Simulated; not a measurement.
Reactions of `FC1OCN1[SiH3]`.

Isolated molecules relaxed with PBE0-D4/def2-TZVP; ΔE leaves out vibrations. CCSD(T)/CBS adds triple-zeta CCSD(T) − MP2 to the extrapolated MP2 energy (def2 sets, frozen cores). This one scheme is used for every species, atoms too. Open shells (•) are unrestricted, without spin–orbit coupling. Spin–orbit coupling would lower the free atoms: a little for C, F, O, Si. One conformer a species, not always the lowest.

Question: Order these by ΔE at CCSD(T)/CBS, lowest first. (Estimate.)
A. `FC1OCN1[SiH3]` → `FC1NCO1` + `[SiH2]`
B. `FC1OCN1[SiH3]` + `O[Si]1(Cl)CO1` → `[SiH3]O[Si]1(Cl)CO1` + `FC1NCO1`
C. `FC1OCN1[SiH3]` → 2 C• + F• + 6 H• + N• + O• + Si•
D. `FC1OCN1[SiH3]` + `CCS` → `CCS[SiH3]` + `FC1NCO1`
E. `FC1OCN1[SiH3]` + `NC(O)(F)F` → `OC(F)(F)N[SiH3]` + `FC1NCO1`
F. `FC1OCN1[SiH3]` → `C=C[Si](N)(O)F`
G. `FC1OCN1[SiH3]` + `O=CO[SiH3]` → `O=C([SiH3])O[SiH3]` + `FC1NCO1`
H. `FC1OCN1[SiH3]` + `F[SiH2]P` → `F[SiH2]P[SiH3]` + `FC1NCO1`

Answer: F (-5.23 eV), B (-0.56 eV), D (-0.07 eV), E (+0.02 eV), H (+0.21 eV), G (+0.66 eV), A (+2.95 eV), C (+46.01 eV).

Largest T1 diagnostic: 0.016, for `O=C([SiH3])O[SiH3]`.

Wall times of runs on species here (3 to 12 atoms): PBE0-D4/def2-TZVP relaxation (14 runs), 1.3 s to 2.1 min each; PBE0-D4/def2-TZVP vibrational analysis (10 runs), 0.9 s to 6.6 min each. They ran on 2 to 4 threads of various Arm Neoverse and Intel Xeon processors (where recorded). Some hosts were shared with other jobs. The program was a development build.
